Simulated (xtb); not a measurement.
Here is a job for xtb.
```
$ xtb mol.xyz --gfn 2 --opt --json

# file mol.xyz
4

O     -0.03358362     0.02488801     0.67625587
C      0.00411758     0.02278976    -0.50469300
H      0.02408603     0.92939469    -1.12344587
H      0.07291812    -0.95322656    -1.10060733
```

Question: What total energy at the end of the optimisation does GFN2-xTB (xtb) give?

Answer: -7.1756 Eh

Question: Give the dipole moment at the level GFN2-xTB.

Answer: 2.33 D
